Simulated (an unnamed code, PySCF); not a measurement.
Input for the unnamed code:
Unnamed-code input:
```yaml
crystal:
  periodic: [false, false, false]
  atoms:
    - {symbol: C, position_ang: [2.31099308, 0.42947687, -0.10128155]}
    - {symbol: C, position_ang: [0.80676931, 0.65277486, -0.11329295]}
    - {symbol: O, position_ang: [0.18012005, -0.51769505, 0.36600134]}
    - {symbol: C, position_ang: [-1.20070496, -0.39678232, 0.60942448]}
    - {symbol: C, position_ang: [-2.05442706, -0.30045813, -0.65468708]}
    - {symbol: H, position_ang: [2.64565363, 0.21459523, 0.90971363]}
    - {symbol: H, position_ang: [2.56088994, -0.41747000, -0.73389738]}
    - {symbol: H, position_ang: [2.82210012, 1.31514652, -0.46862766]}
    - {symbol: H, position_ang: [0.54182713, 1.50676941, 0.53119730]}
    - {symbol: H, position_ang: [0.47267038, 0.88141791, -1.13611301]}
    - {symbol: H, position_ang: [-1.39403805, 0.47580067, 1.25400926]}
    - {symbol: H, position_ang: [-1.46353949, -1.30328974, 1.16144758]}
    - {symbol: H, position_ang: [-3.10574212, -0.36144243, -0.38710070]}
    - {symbol: H, position_ang: [-1.81234563, -1.12013823, -1.32655824]}
    - {symbol: H, position_ang: [-1.88421869, 0.64010331, -1.17305903]}
basis:
  gaussian:
    orbitals: STO-3G
magnetization: {spin_polarized: false}
correlation: {method: ccsd_t, electrons: outside_noble_gas}
accuracy: high
```

**Question.** Give the equivalent PySCF input.

**Answer.** This is not unique; one that fits is 
```python
from pyscf import gto, scf, cc

mol = gto.Mole()
mol.atom = '''
    C     2.310993    0.429477   -0.101282
    C     0.806769    0.652775   -0.113293
    O     0.180120   -0.517695    0.366001
    C    -1.200705   -0.396782    0.609424
    C    -2.054427   -0.300458   -0.654687
    H     2.645654    0.214595    0.909714
    H     2.560890   -0.417470   -0.733897
    H     2.822100    1.315147   -0.468628
    H     0.541827    1.506769    0.531197
    H     0.472670    0.881418   -1.136113
    H    -1.394038    0.475801    1.254009
    H    -1.463539   -1.303290    1.161448
    H    -3.105742   -0.361442   -0.387101
    H    -1.812346   -1.120138   -1.326558
    H    -1.884219    0.640103   -1.173059
'''
mol.basis = 'sto-3g'
mol.charge = 0
mol.spin = 0
mol.verbose = 4
mol.build()

mf = scf.RHF(mol)
mf.kernel()

mycc = cc.CCSD(mf, frozen=5)
mycc.kernel()
et = mycc.ccsd_t()
print('E(CCSD(T)) = %.10f' % (mycc.e_tot + et))
```

Both were run: the unnamed code gave -229.616949 Eh and PySCF -229.616949 Eh, 0.000 mEh apart.
